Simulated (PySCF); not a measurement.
**Electric field gradients and quadrupole coupling constants**

Compound: W(C(OMe)Me)(CO)5, C8H6O6W (singlet state).
Structure used (PBE0-D3(BJ)/def2-SVP), in Å, numbered top down from 1:
```xyz
21
C8H6O6W angstrom
W      0.1785   -0.1297   -1.0539
C      0.1432   -0.1778    1.1318
C      1.1422   -0.9711    1.9186
O     -0.6365    0.4248    1.9874
C     -1.6869    1.2843    1.5767
H      2.0959   -0.4159    1.9109
H      0.8293   -1.1091    2.9644
H      1.3442   -1.9403    1.4434
H     -2.0620    1.7632    2.4887
H     -2.4886    0.7000    1.1062
H     -1.3175    2.0415    0.8730
C      0.3406   -0.1976   -3.1043
O      0.4404   -0.2450   -4.2454
C      2.2358   -0.2139   -0.9429
O      3.3796   -0.2639   -0.8978
C     -1.8636   -0.0345   -1.2963
O     -2.9938    0.0260   -1.4867
C      0.2594    1.9292   -1.1292
O      0.2988    3.0738   -1.1897
C      0.1007   -2.1919   -1.0101
O      0.0738   -3.3362   -0.9745
```

Field gradients from the PBE0/pcSseg-1 (def2-TZVP on W) density (PySCF, non-relativistic but for the core potentials past Kr), principal values in atomic units, ordered |Vxx| ≤ |Vyy| ≤ |Vzz|:

| atom | Vxx | Vyy | Vzz |
| --- | --- | --- | --- |
| O4 | -0.6231 | -0.9058 | 1.5289 |
| O13 | -0.0103 | -0.2136 | 0.2239 |
| O15 | 0.0967 | 0.1415 | -0.2382 |
| O17 | 0.0380 | 0.1687 | -0.2067 |
| O19 | 0.0640 | 0.1574 | -0.2214 |
| O21 | 0.0985 | 0.1464 | -0.2449 |

Q: Find the asymmetry η = (Vxx − Vyy)/Vzz and the couplings χ = eQV/h (234.96 MHz × Q in barn × V in au), with Q(17O) = −0.0256 b.

A: 
| atom | environment | nucleus | η | χzz (MHz) | χxx (MHz) | χyy (MHz) |
| --- | --- | --- | --- | --- | --- | --- |
| O4 | oxygen bonded to 2 C | 17O | 0.18 | -9.20 | 3.75 | 5.45 |
| O13 | oxygen bonded to C | 17O | 0.91 | -1.347 | 0.062 | 1.285 |
| O15 | oxygen bonded to C | 17O | 0.19 | 1.433 | -0.582 | -0.851 |
| O17 | oxygen bonded to C | 17O | 0.63 | 1.243 | -0.229 | -1.015 |
| O19 | oxygen bonded to C | 17O | 0.42 | 1.332 | -0.385 | -0.947 |
| O21 | oxygen bonded to C | 17O | 0.20 | 1.473 | -0.593 | -0.881 |

At O13 η is above 0.9: Vyy and Vzz are nearly equal in size and opposite in sign, so a small change could swap them and flip the sign of χzz. 

Q: What is Vzz at O21 in SI units (1 au = 9.71736 × 10²¹ V/m²)?

A: -0.2449 au = -2.380 × 10²¹ V/m².

Q: What couplings would deuterons (Q(2H) = 0.00286 b) have in place of the hydrogens, at this geometry?

A: 
```tsv
atom	bonded to	bond length (Å)	Vzz (au)	η	χzz (kHz)
H6	C3	1.104	0.2857	0.03	192
H7	C3	1.100	0.2884	0.03	194
H8	C3	1.098	0.2928	0.04	197
H9	C5	1.096	0.2882	0.09	194
H10	C5	1.098	0.2825	0.09	190
H11	C5	1.098	0.2840	0.10	191
```

Geometry: PBE0-D3(BJ)/def2-SVP; no solvent, vibrations or thermal averaging. Atoms past krypton carry effective core potentials; spin–orbit coupling is left out. The basis is small and wasn't made for field gradients, so the couplings can be 20 % off.

These values come from a run that also computed NMR shieldings. Hardware: 2 threads, AMD EPYC 9R45 (x86_64), shared host with 96 logical CPUs at a one-minute load of 70. Cost: 78 s wall, 3.1 min CPU (with the writing of density and orbital grids), 3.0 GiB resident at most.
